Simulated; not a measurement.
Stepwise reaction of `O[SiH2]C[SiH](O)F` with hydrogen, as a gas-phase model of exchange steps in deposition or etching. ΔE in kJ/mol.

Gas-phase electronic energies from the program, PBE0-D4/def2-TZVP geometries. CCSD(T)/CBS adds triple-zeta CCSD(T) − MP2 to the extrapolated MP2 energy (def2 sets, frozen cores). This one scheme is used for every species. Functionals use def2-TZVPP. B3LYP here is the variant with VWN-RPA as its local correlation; programs differ in this. Each species was taken in one conformer, which may not be the lowest.

| step | reaction | PBE-D4 | B3LYP-D4 | ωB97M-V | CCSD(T)/CBS |
| --- | --- | --- | --- | --- | --- |
| 1 | `O[SiH2]C[SiH](O)F` + H₂ → `O[SiH](F)C[SiH3]` + H₂O | 85.0 | 91.9 | 92.0 | 88.1 |

Give the row of step 2, `O[SiH](F)C[SiH3]` + H₂ → `F[SiH2]C[SiH3]` + H₂O. (An estimate is asked.)

The program gave:
```json
{"step": "2", "reaction": "`O[SiH](F)C[SiH3]` + H₂ → `F[SiH2]C[SiH3]` + H₂O", "PBE-D4": "90.6", "B3LYP-D4": "96.0", "ωB97M-V": "97.4", "CCSD(T)/CBS": "93.9"}
```

By hand: ΔE of the 2 steps together at CCSD(T)/CBS.

(88.1) + (93.9) = 182.0 kJ/mol, or 91.0 kJ/mol a step.

In ΔE each step is higher than the one before. All are uphill at CCSD(T)/CBS. PBE-D4 differs from CCSD(T)/CBS by -3.3 to -3.1 kJ/mol a step. Isolated molecules leave out the surface, adducts and barriers. Largest T1 diagnostic: 0.011.

Wall times of runs on species here (2 to 13 atoms): B97M-V/def2-TZVPP single point (2 runs), 0.15 to 0.55 s each on 2 threads; PBE0-D4/def2-TZVP relaxation (5 runs), 0.15 to 72 s each on 2 to 4 threads, plus one NVIDIA H100 GPU for one of the runs. They ran on various AMD EPYC and Arm Neoverse processors (where recorded). Some hosts and some GPUs were shared, so the times are rough. The program was a development build.
